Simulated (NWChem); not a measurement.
```json
[
 {"": "A", "SMILES": "C(CS)#C", "formula": "C3H4S", "geometry optimised at": "B3LYP/6-31G* (spherical d)"},
 {"": "B", "SMILES": "C1CNC1", "formula": "C3H7N", "geometry optimised at": "PBE0/def2-SVP"},
 {"": "C", "SMILES": "[SH][Ga]([SH])[Cl]", "formula": "GaH2S2Cl", "geometry optimised at": "PBE0/def2-SVP"},
 {"": "D", "SMILES": "C[O][Ge][SH]", "formula": "CH4GeOS, singlet", "geometry optimised at": "PBE-D3(BJ)/def2-SVP"}
]
```

Task: Rank by dipole moment, lowest first, as NWChem gives it at TPSS/cc-pVTZ. Flexible species stand in one conformer each, which need not be the lowest.

Result: B (1.07 D), A (1.52 D), D (2.02 D), C (2.50 D)
